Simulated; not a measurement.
Consider the formal exchange of groups at a C–N bond: `C/N=C(\C)S` + `[NH2][InH][Cl]` → `[CH3][In]([NH2])[Cl]` + `CC(=N)S`.

Program: an electronic-structure code. Geometries: PBE0-D4/def2-TZVP. ΔE: electronic, gas phase. CCSD(T)/CBS is the MP2 limit (def2-TZVPP, def2-QZVPP) plus CCSD(T) − MP2 in def2-TZVPP, frozen cores. Functionals use def2-TZVPP. Elements past krypton have def2 core potentials. For In outer-core shells are correlated without core-valence functions, which leaves a few kJ/mol of doubt a bond. One conformer a species, not always the lowest.

(1) Is it downhill or uphill in electronic energy at CCSD(T)/CBS, and by how much? (Estimate.)

(2) What do these levels give: ωB97X-V, ωB97M-V, B2PLYP, PBE0, CCSD/def2-TZVPP, CCSD/CBS(def2)? (Best estimate.)

Largest T1 diagnostic among the species: 0.014.

## Answers

(1) Computed: Downhill: ΔE = -15.2 kcal/mol.

(2) Computed: ωB97X-V -12.4, ωB97M-V -13.3, B2PLYP -14.4, PBE0 -13.4, CCSD/def2-TZVPP -14.4, CCSD/CBS(def2) -15.1 kcal/mol.

The D4 term adds +0.7 kcal/mol with B3LYP and +0.4 kcal/mol with PBE0; it sums over pairs of atoms, weighted by their polarisabilities, and B3LYP, whose exchange is more repulsive, gets the larger term. In def2-TZVPP, CCSD(T) changes the Hartree–Fock value by −1.8 kcal/mol (the triples alone add −0.1 kcal/mol) and MP2 changes it by −2.8 kcal/mol.

B3LYP here is the variant with VWN-RPA as its local correlation; programs differ in this.

Wall times of runs on species here (6 to 12 atoms): PBE0-D4/def2-TZVPP single point (4 runs), 1.2 to 4.5 s each; B97M-V/def2-TZVPP single point (3 runs), 3.5 to 11 s each; PBE0-D4/def2-TZVP relaxation (4 runs), 8 to 38 s each; PBE0-D4/def2-TZVP vibrational analysis (3 runs), 47 s to 2.1 min each. They ran on 2 to 4 threads of AMD EPYC 9R45 or Arm Neoverse V1 (where recorded). Some hosts were shared, so the times are rough. The program was a development build.
